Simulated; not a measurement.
Reactions of CH₈O₄Si₂, SMILES `O[SiH2]C[Si](O)(O)O`.

Gas-phase electronic energies from the program, PBE0-D4/def2-TZVP geometries. CBS: MP2 limit from def2 TZ/QZ plus the TZ coupled-cluster correction, frozen cores. This one scheme is used for every species. Functionals use def2-TZVPP. def2 core potentials past Kr. For In, Ti outer-core shells are correlated without core-valence functions, which leaves a few kJ/mol of doubt a bond. Scalar relativity is left out up to krypton. Each species was taken in one conformer, which may not be the lowest. Close contacts that the SMILES don't draw, and that count in the energies: O···In 2.38 Å in `[CH3][In]([F])[O][Si](O)(O)O`.

```tsv
reaction	PBE-D4 (kJ/mol)	ωB97X-V (kJ/mol)
`O[SiH2]C[Si](O)(O)O` + `CO[SiH2]N` → `CO[SiH2]N[SiH2]O` + `C[Si](O)(O)O`	-42	-48
`O[SiH2]C[Si](O)(O)O` + HCl → `O[SiH2]CCl` + `O[SiH](O)O`	101	100
`O[SiH2]C[Si](O)(O)O` + `CCCCCCC` → `O[SiH2]C[SiH](O)O` + `CCCC(O)CCC`	186	191
`O[SiH2]C[Si](O)(O)O` + `C[O][Ti]([O]C)([O]C)[O]C` → `C[O][Ti]([O]C)([O]C)[O][Si](O)(O)O` + `CC[SiH2]O`	-138	-151
`O[SiH2]C[Si](O)(O)O` + `C[O][In]([CH3])[F]` → `[CH3][In]([F])[O][Si](O)(O)O` + `CC[SiH2]O`	-161	-180
```

Problem. Give the CCSD(T)/CBS values in the same order. (Estimate.)

Solution. The program gave: -50, 101, 199, -160, -190 kJ/mol.

Largest T1 diagnostic: 0.021, for `C[O][Ti]([O]C)([O]C)[O]C`.

Wall-clock times of runs on species here: PBE0-D4/def2-TZVP vibrational analysis (7 runs), 1.5 s to 2.9 min each. They ran on 2 to 4 threads of various AMD EPYC, Arm Neoverse and Intel Xeon processors (where recorded), plus one NVIDIA H100 GPU for one of the runs. Some shared hosts and GPUs; development build.
